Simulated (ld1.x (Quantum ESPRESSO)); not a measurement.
## Building the TM potential for praseodymium (LDA (PZ), scalar-relativistic).

ld1.x (Quantum ESPRESSO) 7.5 input, shortened:

```
&input
   title='Pr', zed=59., rel=1, dft='PZ', iswitch=3,
   config='[Xe] 4f2 5d1 6s2 6p0'
 /
 &inputp
   pseudotype=2, tm=.true., lloc=0,
   nlcc=.true., new_core_ps=.true., rcore=1.40
 /
3
5P  2  1   6.00   0.00  2.95  2.95  0.0
5D  3  2   1.00   0.00  2.10  2.10  0.0
5S  1  0   2.00   0.00  1.90  1.90  0.0
 &test
   configts(1)='5s2 5p6 5d1 6s2 6p0'
 /
```

Occupied shells without a wave of their own: 6s. They enter only through the test configuration that unscreens the potential, and ld1.x also counts them in the model core charge.

What the tests gave:

| Item | Value |
| --- | --- |
| Cutoffs needed | 40 Ry and 70 Ry (the cutoffs (Ry, on a coarse ladder) from which the occupation-weighted sum of valence levels, in a spherical-Bessel basis at the reference potential, stays within 10 and 1 mRy of its value at 400 Ry) |
| Ghost test | no extra level below or beside the all-electron valence levels (p, d, s, f tested) (spherical-Bessel basis up to 400 Ry, 20 bohr box) |
| Largest excitation error | -2118 meV (all-electron minus pseudo) for 5s2 5p6 5d0 6s0 6p0, out of 7 test configurations |

ld1.x takes every shell without a wave as core, so the model core holds the 6s electrons as well and exchange and correlation see them twice. This cancels in the reference configuration, but the file is broken for other ones, and its errors say nothing about a proper core correction.

Generation and tests took about 2.1 s on one core of a shared server CPU.
